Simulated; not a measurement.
Reactions of `CN=[C]1[SiH2][GaH]1`.

Isolated molecules relaxed with PBE0-D4/def2-TZVP; ΔE leaves out vibrations. CBS: MP2 limit from def2 TZ/QZ plus the TZ coupled-cluster correction, frozen cores. This one scheme is used for every species, atoms too. For atomizations the MP2-based limit and the directly extrapolated one differ by several kJ/mol either way, and by 10 to 25 for some Ge, Se and Sn compounds, so smaller differences from it don't rank the levels. Double bonds are as drawn, so ΔE can hold a change between cis and trans. DFT in def2-TZVPP. B3LYP here is the variant with VWN-RPA as its local correlation; programs differ in this. Open shells (•) are unrestricted, without spin–orbit coupling. Spin–orbit coupling would lower the free atoms: a little for C, Si; clearly for Ga. For Ga outer-core shells are correlated without core-valence functions, so the limit isn't a true one: a few kJ/mol of doubt a bond, and 10 to 20 or more in all where bonds break to atoms. Scalar relativity is left out up to krypton. Each species was taken in one conformer, which may not be the lowest.

```tsv
reaction	PBE0-D4 (kcal/mol)	B3LYP-D4 (kcal/mol)	ωB97M-V (kcal/mol)
`C/N=[C]1/[SiH2][GaH]1` → `N[C]1=C[SiH2][GaH]1`	-40.3	-37.2	-42.1
`C/N=[C]1/[SiH2][GaH]1` → `N=C=[CH][GaH][SiH3]`	-30.9	-33.5	-34.5
`C/N=[C]1/[SiH2][GaH]1` → `C#[C][Ga]([NH2])[SiH3]`	-36.0	-40.5	-44.7
`C/N=[C]1/[SiH2][GaH]1` → 2 C• + Ga• + 6 H• + N• + Si•	872.7	868.9	866.5
```

Give the CCSD(T)/CBS values in the same order. (Best estimate.)

The calculation gave: -40.3, -32.2, -47.8, 866.7 kcal/mol.

Largest T1 diagnostic: 0.018, for `C/N=[C]1/[SiH2][GaH]1`.

Wall-clock times of runs on species here (11 atoms): PBE0-D4/def2-TZVPP single point (4 runs), 1.4 to 6 s each on 2 to 4 threads; CCSD(T)/def2-TZVPP single point (4 runs), 3.7 s to 4.4 min each on 2 to 4 threads, plus one NVIDIA H100 GPU for one of the runs. They ran on various AMD EPYC and Arm Neoverse processors. The hosts and some GPUs were shared with other jobs. The program was a development build.
